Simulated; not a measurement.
## Nudged elastic band run: CH11N3Si

Input:

```yaml
crystal:
  periodic: [false, false, false]
  atoms:
    - { symbol: Si, position_ang: [-0.657991, 0.073317, -1.990766] }
    - { symbol: "N", position_ang: [0.176832, -1.198721, -1.202268] }
    - { symbol: H, position_ang: [-0.107731, 0.137874, -3.386479] }
    - { symbol: H, position_ang: [-2.153482, -0.006659, -2.118349] }
    - { symbol: "N", position_ang: [-0.438013, 1.495674, -0.999136] }
    - { symbol: H, position_ang: [-1.003943, -0.422388, 2.330321] }
    - { symbol: "N", position_ang: [-0.32336, -0.381721, 1.575183] }
    - { symbol: C, position_ang: [1.02131, -0.227588, 2.089197] }
    - { symbol: H, position_ang: [0.476143, -2.026338, -1.701387] }
    - { symbol: H, position_ang: [-0.047915, -1.360365, -0.21361] }
    - { symbol: H, position_ang: [0.50293, 1.866388, -0.902865] }
    - { symbol: H, position_ang: [-1.102472, 2.255151, -1.11098] }
    - { symbol: H, position_ang: [-0.566437, 0.415414, 0.979066] }
    - { symbol: H, position_ang: [1.728139, -0.213044, 1.243882] }
    - { symbol: H, position_ang: [1.202817, 0.685784, 2.692787] }
    - { symbol: H, position_ang: [1.292975, -1.092679, 2.715503] }
basis:
  gaussian: { orbitals: def2-SVP }
hamiltonian:
  xc: pbe0
  dispersion: d4
neb:
  order_check: false
  images: 5
  f_tol: 0.05
  max_iterations: 60
  final_atoms:
    - { symbol: Si, position_ang: [-1.08526867, 0.93619938, -0.20281783] }
    - { symbol: "N", position_ang: [1.38121734, -1.8130217, -1.12537879] }
    - { symbol: H, position_ang: [-2.13024995, -0.10970491, 0.05893128] }
    - { symbol: H, position_ang: [-1.74148714, 2.27391414, -0.02070846] }
    - { symbol: "N", position_ang: [-0.36884522, 1.00500262, -1.76721414] }
    - { symbol: H, position_ang: [1.05333976, -1.12442045, -0.44295581] }
    - { symbol: "N", position_ang: [0.19071151, 0.50872918, 0.8949923] }
    - { symbol: C, position_ang: [0.00403448, -0.10642538, 2.18945137] }
    - { symbol: H, position_ang: [0.55984066, -2.19328344, -1.59168605] }
    - { symbol: H, position_ang: [1.92130342, -1.31188648, -1.82848165] }
    - { symbol: H, position_ang: [0.10849819, 0.18213704, -2.12009855] }
    - { symbol: H, position_ang: [-0.76334157, 1.57507859, -2.50464551] }
    - { symbol: H, position_ang: [1.03974494, 1.06219348, 0.82564252] }
    - { symbol: H, position_ang: [-0.12519208, 0.61783464, 3.01612507] }
    - { symbol: H, position_ang: [-0.89663386, -0.73982189, 2.1711976] }
    - { symbol: H, position_ang: [0.85213019, -0.76242581, 2.44774565] }
  initial_path:
    images:
      - { positions_ang: [[-0.657991, 0.073317, -1.990766], [0.176832, -1.198721, -1.202268], [-0.107731, 0.137874, -3.386479], [-2.153482, -0.006659, -2.118349], [-0.438013, 1.495674, -0.999136], [-1.003943, -0.422388, 2.330321], [-0.32336, -0.381721, 1.575183], [1.02131, -0.227588, 2.089197], [0.476143, -2.026338, -1.701387], [-0.047915, -1.360365, -0.21361], [0.50293, 1.866388, -0.902865], [-1.102472, 2.255151, -1.11098], [-0.566437, 0.415414, 0.979066], [1.728139, -0.213044, 1.243882], [1.202817, 0.685784, 2.692787], [1.292975, -1.092679, 2.715503]] }
      - { positions_ang: [[-0.7036734, 0.13874014, -1.54077112], [0.44808677, -1.04986183, -1.19308464], [-0.56880592, -0.23776224, -2.56421598], [-2.03443983, 0.34500958, -1.36502594], [-0.41922161, 1.49682233, -1.25847747], [-0.27120215, -0.44904772, 1.59580716], [-0.06140722, -0.21358531, 1.40412746], [0.66014146, -0.36060713, 2.11668912], [0.63856146, -1.92965504, -1.59976814], [0.52876037, -1.00497719, -0.7254244], [0.37089591, 1.66057763, -1.47498126], [-1.09208945, 2.23842798, -1.39556554], [-0.10526965, 0.61763736, 1.10408532], [0.84824732, -0.18250042, 1.71135808], [0.66515836, -0.07285976, 2.39594057], [1.09605958, -0.99625938, 2.78940578]] }
      - { positions_ang: [[-0.7493558, 0.20416328, -1.09077625], [0.71934155, -0.90100267, -1.18390127], [-1.02988084, -0.61339847, -1.74195297], [-1.91539766, 0.69667817, -0.61170288], [-0.40043022, 1.49797065, -1.51781895], [0.46153871, -0.47570745, 0.86129332], [0.20054556, -0.04544961, 1.23307193], [0.29897293, -0.49362627, 2.14418124], [0.80097993, -1.83297208, -1.49814927], [1.10543573, -0.64958937, -1.23723881], [0.23886181, 1.45476727, -2.04709752], [-1.0817069, 2.22170496, -1.68015108], [0.3558977, 0.81986072, 1.22910464], [-0.03164437, -0.15195683, 2.17883417], [0.12749972, -0.83150353, 2.09909414], [0.89914416, -0.89983977, 2.86330856]] }
      - { positions_ang: [[-0.7950382, 0.26958642, -0.64078137], [0.99059632, -0.7521435, -1.17471791], [-1.49095576, -0.98903471, -0.91968995], [-1.79635549, 1.04834675, 0.14162018], [-0.38163883, 1.49911898, -1.77716042], [1.19427956, -0.50236717, 0.12677948], [0.46249833, 0.12268608, 1.06201639], [-0.06219561, -0.6266454, 2.17167337], [0.96339839, -1.73628912, -1.39653041], [1.6821111, -0.29420156, -1.74905321], [0.10682772, 1.2489569, -2.61921379], [-1.07132434, 2.20498194, -1.96473662], [0.81706505, 1.02208408, 1.35412397], [-0.91153605, -0.12141325, 2.64631025], [-0.41015892, -1.59014729, 1.8022477], [0.70222874, -0.80342015, 2.93721135]] }
      - { positions_ang: [[-0.89178169, 0.49179074, -0.49479352], [1.12080333, -1.10576957, -1.15827154], [-1.70405382, -0.69592478, -0.59348287], [-1.77806604, 1.45686922, 0.08751063], [-0.3773743, 1.33441353, -1.77384499], [1.14729962, -0.70971826, -0.06313228], [0.37190273, 0.25136711, 1.00634169], [-0.04011891, -0.45323873, 2.17759937], [0.82887915, -1.88862056, -1.46158229], [1.76184187, -0.63342987, -1.77552936], [0.10738454, 0.89335028, -2.45284204], [-0.96866342, 1.99501416, -2.14470625], [0.89129168, 1.03545388, 1.17796348], [-0.6494214, 0.12500271, 2.76958186], [-0.57231724, -1.30670549, 1.925231], [0.75219589, -0.78975537, 2.77405611]] }
      - { positions_ang: [[-0.98852518, 0.71399506, -0.34880568], [1.25101033, -1.45939563, -1.14182517], [-1.91715188, -0.40281484, -0.2672758], [-1.75977659, 1.86539168, 0.03340108], [-0.37310976, 1.16970807, -1.77052957], [1.10031969, -0.91706936, -0.25304404], [0.28130712, 0.38004814, 0.950667], [-0.01804222, -0.27983205, 2.18352537], [0.69435991, -2.040952, -1.52663417], [1.84157265, -0.97265817, -1.80200551], [0.10794137, 0.53774366, -2.2864703], [-0.8660025, 1.78504637, -2.32467588], [0.96551831, 1.04882368, 1.001803], [-0.38730674, 0.37141868, 2.89285346], [-0.73447555, -1.02326369, 2.0482143], [0.80216304, -0.77609059, 2.61090088]] }
      - { positions_ang: [[-1.08526867, 0.93619938, -0.20281783], [1.38121734, -1.8130217, -1.12537879], [-2.13024995, -0.10970491, 0.05893128], [-1.74148714, 2.27391414, -0.02070846], [-0.36884522, 1.00500262, -1.76721414], [1.05333976, -1.12442045, -0.44295581], [0.19071151, 0.50872918, 0.8949923], [0.00403448, -0.10642538, 2.18945137], [0.55984066, -2.19328344, -1.59168605], [1.92130342, -1.31188648, -1.82848165], [0.10849819, 0.18213704, -2.12009855], [-0.76334157, 1.57507859, -2.50464551], [1.03974494, 1.06219348, 0.82564252], [-0.12519208, 0.61783464, 3.01612507], [-0.89663386, -0.73982189, 2.1711976], [0.85213019, -0.76242581, 2.44774565]] }
```

Command:

```bash
$ dft run input.yaml --threads 4 --pin off --max-ram 5120MiB --backend cpu --events-out ev --progress --plain --runs-dir out
```

Output, in part (warnings, iteration lines, the closing report on the highest movable image, with atoms numbered from 0):

```
NEB end point (image 0): max|allowed force component| = 1.690e-2 eV/Å (the criterion of neb.relax_end_points is 1.000e-2)
NEB end point (image 6): max|allowed force component| = 1.555e-2 eV/Å (the criterion of neb.relax_end_points is 1.000e-2)
NEB iter   1: max|band force component| = 3.032e2 eV/Å  barrier→ = 188.1465 eV  barrier← = 187.9830 eV  Δτ_max = 0.2000 Å  (179 SCF iters)
NEB iter   2: max|band force component| = 1.937e2 eV/Å  barrier→ = 92.3696 eV  barrier← = 92.2061 eV  Δτ_max = 0.1992 Å  (146 SCF iters)
NEB iter   3: max|band force component| = 6.655e1 eV/Å  barrier→ = 43.0433 eV  barrier← = 42.8799 eV  Δτ_max = 0.1983 Å  (148 SCF iters)
NEB iter   4: max|band force component| = 3.554e1 eV/Å  barrier→ = 22.0104 eV  barrier← = 21.8470 eV  Δτ_max = 0.2000 Å  (145 SCF iters)
NEB iter   5: max|band force component| = 1.913e1 eV/Å  barrier→ = 12.8888 eV  barrier← = 12.7254 eV  Δτ_max = 0.2000 Å  (146 SCF iters)
NEB iter   6: max|band force component| = 8.374e0 eV/Å  barrier→ = 8.0487 eV  barrier← = 7.8853 eV  Δτ_max = 0.1960 Å  (136 SCF iters)
NEB iter   7: max|band force component| = 5.706e0 eV/Å  barrier→ = 6.7509 eV  barrier← = 6.5874 eV  Δτ_max = 0.1015 Å  (143 SCF iters)
NEB iter   8: max|band force component| = 5.111e0 eV/Å  barrier→ = 5.2610 eV  barrier← = 5.0975 eV  Δτ_max = 0.1011 Å  (137 SCF iters)
NEB iter   9: max|band force component| = 3.769e0 eV/Å  barrier→ = 3.9720 eV  barrier← = 3.8086 eV  Δτ_max = 0.1005 Å  (137 SCF iters)
NEB iter  10: max|band force component| = 3.469e0 eV/Å  barrier→ = 2.9423 eV  barrier← = 2.7788 eV  Δτ_max = 0.2000 Å  (137 SCF iters)
NEB iter  11: max|band force component| = 2.433e0 eV/Å  barrier→ = 1.5876 eV  barrier← = 1.4241 eV  Δτ_max = 0.2000 Å  (135 SCF iters)
NEB iter  12: max|band force component| = 1.395e0 eV/Å  barrier→ = 1.8060 eV  barrier← = 1.6425 eV  Δτ_max = 0.2000 Å  (135 SCF iters)
NEB iter  13: max|band force component| = 6.661e-1 eV/Å  barrier→ = 1.7160 eV  barrier← = 1.5525 eV  Δτ_max = 0.2000 Å  (135 SCF iters)
NEB iter  14: max|band force component| = 1.060e0 eV/Å  barrier→ = 1.5381 eV  barrier← = 1.3747 eV  Δτ_max = 0.1014 Å  (135 SCF iters)
NEB iter  15: max|band force component| = 1.463e0 eV/Å  barrier→ = 1.3796 eV  barrier← = 1.2161 eV  Δτ_max = 0.0506 Å  (134 SCF iters)
NEB iter  16: max|band force component| = 7.560e-1 eV/Å  barrier→ = 1.2945 eV  barrier← = 1.1310 eV  Δτ_max = 0.0504 Å  (131 SCF iters)
NEB iter  17: max|band force component| = 4.362e-1 eV/Å  barrier→ = 1.2315 eV  barrier← = 1.0680 eV  CI = image 4  Δτ_max = 0.1007 Å  (129 SCF iters)
NEB iter  18: max|band force component| = 6.073e-1 eV/Å  barrier→ = 1.2043 eV  barrier← = 1.0408 eV  CI = image 4  Δτ_max = 0.0502 Å  (131 SCF iters)
NEB iter  19: max|band force component| = 6.072e-1 eV/Å  barrier→ = 1.1833 eV  barrier← = 1.0198 eV  CI = image 4  Δτ_max = 0.1009 Å  (131 SCF iters)
NEB iter  20: max|band force component| = 6.103e-1 eV/Å  barrier→ = 1.1415 eV  barrier← = 0.9780 eV  CI = image 4  Δτ_max = 0.2000 Å  (131 SCF iters)
NEB iter  21: max|band force component| = 6.997e-1 eV/Å  barrier→ = 1.0652 eV  barrier← = 0.9018 eV  CI = image 4  Δτ_max = 0.1996 Å  (132 SCF iters)
NEB iter  22: max|band force component| = 5.906e-1 eV/Å  barrier→ = 1.0480 eV  barrier← = 0.8845 eV  CI = image 4  Δτ_max = 0.1994 Å  (133 SCF iters)
NEB iter  23: max|band force component| = 1.060e0 eV/Å  barrier→ = 1.0697 eV  barrier← = 0.9062 eV  CI = image 4  Δτ_max = 0.1008 Å  (134 SCF iters)
NEB iter  24: max|band force component| = 1.222e0 eV/Å  barrier→ = 1.0768 eV  barrier← = 0.9133 eV  CI = image 4  Δτ_max = 0.2000 Å  (132 SCF iters)
NEB iter  25: max|band force component| = 1.442e0 eV/Å  barrier→ = 1.1002 eV  barrier← = 0.9368 eV  CI = image 4  Δτ_max = 0.2000 Å  (135 SCF iters)
NEB iter  26: max|band force component| = 1.198e0 eV/Å  barrier→ = 1.1394 eV  barrier← = 0.9759 eV  CI = image 4  Δτ_max = 0.2000 Å  (135 SCF iters)
NEB iter  27: max|band force component| = 6.390e-1 eV/Å  barrier→ = 1.2131 eV  barrier← = 1.0496 eV  CI = image 4  Δτ_max = 0.1998 Å  (136 SCF iters)
NEB iter  28: max|band force component| = 5.363e-1 eV/Å  barrier→ = 1.2716 eV  barrier← = 1.1081 eV  CI = image 4  Δτ_max = 0.1004 Å  (137 SCF iters)
NEB iter  29: max|band force component| = 5.431e-1 eV/Å  barrier→ = 1.2137 eV  barrier← = 1.0503 eV  CI = image 4  Δτ_max = 0.1007 Å  (139 SCF iters)
NEB iter  30: max|band force component| = 3.633e-1 eV/Å  barrier→ = 1.1772 eV  barrier← = 1.0137 eV  CI = image 4  Δτ_max = 0.1001 Å  (131 SCF iters)
NEB iter  31: max|band force component| = 2.223e-1 eV/Å  barrier→ = 1.1512 eV  barrier← = 0.9877 eV  CI = image 4  Δτ_max = 0.0997 Å  (132 SCF iters)
NEB iter  32: max|band force component| = 1.690e-1 eV/Å  barrier→ = 1.1432 eV  barrier← = 0.9797 eV  CI = image 4  Δτ_max = 0.0997 Å  (127 SCF iters)
NEB iter  33: max|band force component| = 1.503e-1 eV/Å  barrier→ = 1.1386 eV  barrier← = 0.9751 eV  CI = image 4  Δτ_max = 0.0627 Å  (127 SCF iters)
NEB iter  34: max|band force component| = 1.192e-1 eV/Å  barrier→ = 1.1369 eV  barrier← = 0.9734 eV  CI = image 4  Δτ_max = 0.0598 Å  (130 SCF iters)
NEB iter  35: max|band force component| = 6.832e-2 eV/Å  barrier→ = 1.1354 eV  barrier← = 0.9720 eV  CI = image 4  Δτ_max = 0.0412 Å  (122 SCF iters)
NEB iter  36: max|band force component| = 4.650e-2 eV/Å  barrier→ = 1.1340 eV  barrier← = 0.9705 eV  CI = image 4  Δτ_max = 0.0000 Å  (252 SCF iters)
Total energy: -13547.75250848 eV, -497.8707216901 hartree
Atom 0 at    -0.626442     0.021215    -0.856335 Å, force    -0.024797    -0.005938    -0.005874 eV/Å
Atom 1 at     0.640201    -1.421721    -1.108461 Å, force    -0.024109     0.026388    -0.045848 eV/Å
Atom 2 at    -1.281048    -0.194019    -2.230608 Å, force     0.010009     0.002978    -0.004339 eV/Å
Atom 3 at    -1.742701    -0.538453    -0.007034 Å, force     0.023947     0.009933     0.018074 eV/Å
Atom 4 at    -0.200386     1.665331    -1.204292 Å, force    -0.006182    -0.025949    -0.009003 eV/Å
Atom 5 at     0.938376    -1.062129    -0.010971 Å, force     0.011507    -0.005637     0.017415 eV/Å
Atom 6 at     0.543049     0.045096     0.776429 Å, force    -0.008605     0.014577    -0.020668 eV/Å
Atom 7 at    -0.021819    -0.005902     2.105244 Å, force     0.005104    -0.005862    -0.001297 eV/Å
Atom 8 at     0.220485    -2.340962    -1.242823 Å, force     0.006530     0.002062     0.009851 eV/Å
Atom 9 at     1.313583    -1.256087    -1.855854 Å, force     0.012100    -0.024383     0.006934 eV/Å
Atom 10 at    -0.585434     2.111711    -2.028484 Å, force     0.000430     0.001088     0.005310 eV/Å
Atom 11 at     0.101755     2.327172    -0.500229 Å, force     0.008890     0.010876     0.011610 eV/Å
Atom 12 at     1.282334     0.747435     0.727595 Å, force    -0.015049    -0.000964     0.015150 eV/Å
Atom 13 at    -0.418522     0.967041     2.454682 Å, force    -0.003955     0.009920    -0.003234 eV/Å
Atom 14 at    -0.867856    -0.711569     2.119498 Å, force    -0.003030    -0.004497    -0.003093 eV/Å
Atom 15 at     0.704225    -0.354060     2.861741 Å, force     0.007210    -0.004593     0.009011 eV/Å
Dipole moment:     0.475452    -0.077014     0.008373 e Å
```

It converged. The profile has 2 maxima (images 2, 4) with wells between them (image 3): this band takes more than one step, which may be the mechanism or a detour left from its start path. A vibrational analysis at the climbing image gives one clearly imaginary mode, 958i cm⁻¹: a first-order saddle point. The orbitals stay closed-shell, which can raise the energy where a bond breaks towards radicals; this wasn't checked here.

Final band (atoms are numbered from 1 in the order of the input):

```
image  path coordinate (Å)  energy (eV)  Si1–N2 (Å)  H6–N7 (Å)  Si1–N7 (Å)
    0                 0.00         0.00        1.71       1.02        3.61
    1                 3.07         0.05        1.71       1.02        3.43
    2                 6.15         0.20        1.72       1.02        3.45
    3                 9.23         0.01        1.75       1.02        3.63
    4                12.30         1.13        1.94       1.42        2.01
    5                15.92         0.22        3.45       2.68        1.72
    6                19.55         0.16        3.81       2.28        1.74
```

Run time: 10 min on 4 threads of Arm Neoverse N1 (shared host), peak memory 0.35 GiB.
